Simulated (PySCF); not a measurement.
Where the electron goes

Species: C₅H₄ClFO.
SMILES with atom numbers: `[F:1][CH2:2][c:3]1[cH:4][cH:5][c:6]([Cl:7])[o:8]1` (hydrogens: H9, H10 on C2; H11 on C4; H12 on C5)

Cartesian coordinates in Å at the PBE0-D3(BJ)/def2-SVP level; atoms count from 1:
```
atom  x, y, z in Å
F1     2.3331    0.7378    1.2176
C2     1.9014    0.3401   -0.0266
C3     0.4515    0.0563   -0.0463
C4    -0.2776   -1.0970    0.0138
C5    -1.6534   -0.7172    0.0098
C6    -1.6411    0.6468   -0.0474
Cl7   -2.8992    1.7835   -0.0879
O8    -0.3917    1.1243   -0.0826
H9     2.1421    1.1418   -0.7444
H10    2.4457   -0.5724   -0.3169
H11    0.1252   -2.1068    0.0602
H12   -2.5330   -1.3537    0.0427
```

Method: TDDFT CAM-B3LYP/def2-SVPD, vertical, gas phase, core orbitals frozen in the response in PySCF.

Frontier orbitals with the atoms that hold most of them (Löwdin shares over 4%, at most four atoms; ? is withheld):

| orbital | ε (eV) | atoms |
| --- | --- | --- |
| LUMO+2 | 1.47 | Cl7 69%, C6 14% |
| LUMO+1 | 1.30 | C4 17%, C2 14%, C5 12%, H11 10% |
| LUMO | 0.45 | ? |
| HOMO | -8.16 | C3 23%, C6 21%, Cl7 17%, C5 15% |
| HOMO-1 | -10.07 | ? |
| HOMO-2 | -11.05 | Cl7 78%, C6 8% |
| HOMO-3 | -11.58 | F1 41%, C2 20%, H9 12%, Cl7 8% |

Task: Which atoms hold the LUMO, and with what shares?

Result: C3 (bonded to 2 C and O) 17%; C6 (bonded to C, Cl and O) 17%; C4 (bonded to 2 C and H) 15%; O8 (bonded to 2 C) 15%. By element: carbon 49% or more, oxygen 15%.

Task: Give the leading atoms of the HOMO-1.

Result: C4 (bonded to 2 C and H) 29%; C5 (bonded to 2 C and H) 25%; O8 (bonded to 2 C) 22%; C3 (bonded to 2 C and O) 9%. By element: carbon 64% or more, oxygen 22%.

Task: The HOMO–LUMO gap is 8.61 eV. Where does the response calculation put the lowest singlet, and from which orbitals?

Result: S1 is at 5.77 eV (f = 0.315), 2.84 eV below the gap, made of HOMO→LUMO (97%). Without the coupling terms of the response equations the lowest excitation would equal the gap.

Task: Give energy, strength and leading configuration of S1 and S3, and follow the Löwdin shares of the leading atoms from the occupied to the empty orbital.

Result: 
- S1 (5.77 eV, f 0.315), HOMO→LUMO (97%): C3 23% → 17%, C6 21% → 17%
- S3 (6.61 eV, f 0.0057), HOMO→LUMO+1 (84%): C3 23% → at most 10%, C6 21% → at most 10%, C4 at most 15% → 17%, C2 at most 15% → 14%

Löwdin shares depend on the basis, the more so with diffuse functions.

Hardware: one thread, Arm Neoverse N1 (aarch64), shared host. Cost: 71 s, 0.95 GiB resident at most.

One conformer stands for the species.
